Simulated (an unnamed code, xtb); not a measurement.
One start relaxed at several levels (xtb for GFN2-xTB, else the unnamed code in def2-TZVPD; the unnamed code runs restricted): [SiF5]−, start shape: pentagonal planar.

```xyz
6

Si     0.0000     0.0000     0.0000
F     -0.0935     1.3038    -1.1967
F     -1.6294     0.6932     0.0717
F     -0.9135    -0.8753     1.2410
F      1.0649    -1.2343     0.6954
F      1.5716     0.1125    -0.8112
```
Charge -1, spin multiplicity 1.

The start has about D5h symmetry, which a relaxation tends to keep; saddle points are then followed down their imaginary modes, and whether a run stops on one can hang on numerical noise. Bonds are judged by distance (1.2 times the sum of covalent radii, 1.32 for bridging hydrogen, 1.5 where pieces are held stiffly; atoms across a flat four-ring of two O, N, S or halogen bridges, and doubly bridged s-block atoms, are not joined).

```tsv
level	first stationary point	lowering from it (kcal/mol)	final structure	point group	F–Si bonds (Å)	lowest mode (cm⁻¹)	rough cost (core-s, shared machine)
GFN2-xTB	saddle of order 2, 228i, 228i cm⁻¹	94.1	same bonds, trigonal bipyramidal	D3h	1.628 to 1.654	84	-
PBE	saddle of order 2, 286i, 286i cm⁻¹	150.7	same bonds, trigonal bipyramidal	D3h	1.649 to 1.691	133	200
PBE0	___	___	same bonds, trigonal bipyramidal	D3h	___	___	400
```

Problem. Estimate the withheld PBE0 entries.

Solution. 
- PBE0, first stationary point: saddle of order 2, 306i, 306i cm⁻¹
- PBE0, lowering from it (kcal/mol): 164.3
- PBE0, F–Si bonds (Å): 1.628 to 1.669
- PBE0, lowest mode (cm⁻¹): 141
